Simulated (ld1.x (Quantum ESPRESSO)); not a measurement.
**Pseudopotential generation for radium: PAW, LDA (PZ), scalar-relativistic.**

| Item | Value |
| --- | --- |
| Element | radium |
| Generator | ld1.x (Quantum ESPRESSO) 7.5 |
| Type | PAW |
| Functional | LDA (PZ) |
| Relativity | scalar-relativistic |
| Frozen core | [Xe] 4f14 5d10 6s2 |
| Valence charge | 8 |
| Reference configuration | 6p6 6d0 7s1.5 7p0.5 |
| Partial waves | 7s (bound): rcut 3.65, rcutus 4.70 bohr; 7s channel at 3.5 Ry: rcut 3.65, rcutus 4.70 bohr; 6p (bound): rcut 3.00, rcutus 3.25 bohr; 7p (bound): rcut 3.00, rcutus 3.25 bohr; 6d (bound, empty): rcut 2.55, rcutus 3.00 bohr; 6d channel at 1.1 Ry: rcut 2.55, rcutus 3.00 bohr |
| Local potential | all-electron potential smoothed inside 4.45 bohr (lloc = -1) |
| Core correction | a·sin(br)/r model core, default radius (core density twice the valence density) |
| Augmentation charge | PSQ, inside the norm-conserving radii |

**Question.** Does the generator finish with these settings?

**Answer.** No. ld1.x (Quantum ESPRESSO) 7.5 stopped with "new_paw_hamiltonian: negative rho": the pseudo-density turned negative during the self-consistent test, most likely because a state had been found with a wrong node count and its wave set to zero before. Before that it printed "Warning: n=1, l=0 expected 0 nodes, found 1".

The run behind this lasted 0.62 s of wall time on one thread (processor not recorded).
